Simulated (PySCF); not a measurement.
Run record: geometry optimisation, `N#[C][Ag]1([C]#N)<-[NH2]CC[NH2]->1` (Ag(en)(CN)2) [radical].

Computed with PBE0-D3(BJ)/def2-SVP geometry optimisation, gas phase, def2 core potentials past Kr (PySCF 2.14.0). Start geometry: GFN2-xTB. A driver script takes a list of jobs; this job's settings line and coordinates (Å) are shown.

Input:
```
{"job": {"xc": "PBE0", "basis": "def2-SVP", "d3": "d3bj", "grid": 1, "maxiter": 30, "shake": 0.03, "kind": "geom"}, "charge": 0, "multiplicity": 2}
Ag    -0.966180    -1.232770     0.006500
N      1.346090    -0.651010     0.064380
C      1.524640     0.739140    -0.363730
C      0.661260     1.658210     0.332870
N     -0.791220     1.255640    -0.114590
H      1.653820    -0.747930     1.026940
H      1.955470    -1.274690    -0.490540
H      2.644060     1.115180    -0.111040
H      1.447900     0.824350    -1.363800
H      0.619320     1.508140     1.456800
H      0.771660     2.691550     0.142260
H     -0.912320     1.569170    -1.026520
H     -1.565780     1.791430     0.444240
C     -3.188170    -0.979900     0.117610
N     -4.272330    -0.762660     0.126320
C     -0.651790    -3.198370    -0.068270
N     -0.304960    -4.306060    -0.119200
```

Output:
```
step   0  E = -522.37718742  max force = 0.190870
step   1  E = -522.42572987  max force = 0.033807
step   2  E = -522.42868234  max force = 0.006432
step   3  E = -522.42927475  max force = 0.004570
step   4  E = -522.42958173  max force = 0.002844
step   5  E = -522.42969369  max force = 0.001207
step   6  E = -522.42975226  max force = 0.001658
step   7  E = -522.42978652  max force = 0.001175
step   8  E = -522.42980240  max force = 0.000535
step   9  E = -522.42980957  max force = 0.000500
step  10  E = -522.42981545  max force = 0.000607
step  11  E = -522.42982270  max force = 0.000731
step  12  E = -522.42983106  max force = 0.000650
step  13  E = -522.42983986  max force = 0.000470
step  14  E = -522.42984729  max force = 0.000503
step  15  E = -522.42985300  max force = 0.000682
step  16  E = -522.42985726  max force = 0.000537
step  17  E = -522.42986026  max force = 0.000403
optimisation converged
```

Energies in Eh; «max force» is the largest Cartesian gradient component in Eh/bohr.

Q: Give the first gradient maximum in eV/Å.

A: With 1 Eh/bohr = 51.422 eV/Å, 9.815 eV/Å.

Q: How much energy does the optimisation release, in kcal/mol?

A: E(step 0) − E(last step) = 0.052673 Eh, which is 33.1 kcal/mol.

Main results: final energy -522.42986 Eh after 17 steps; dipole 13.52 D.

Q: Where do the atoms end?

A: 0.154 Å rms from the input after alignment:
```
atom  x, y, z in Å
Ag1   -1.0157   -1.0332    0.0534
N2     1.2728   -0.7287    0.0181
C3     1.5868    0.6382   -0.3832
C4     0.6268    1.6155    0.2794
N5    -0.7532    1.2616   -0.0348
H6     1.6080   -0.9475    0.9563
H7     1.6672   -1.4345   -0.6019
H8     2.6267    0.9274   -0.1507
H9     1.4780    0.7037   -1.4781
H10    0.7496    1.5634    1.3735
H11    0.8857    2.6467   -0.0189
H12   -1.0263    1.5494   -0.9745
H13   -1.4321    1.6746    0.6028
C14   -3.0673   -0.7651    0.1180
N15   -4.1733   -0.4017    0.1581
C16   -0.7135   -3.0821    0.0741
N17   -0.3487   -4.1882    0.0687
```

On an Arm Neoverse V1 with one thread, no GPU, shared host, this took 12 min and 1.1 GiB of memory at its peak.
Labels such as C1 count atoms from 1, the log's own numbers from 0.
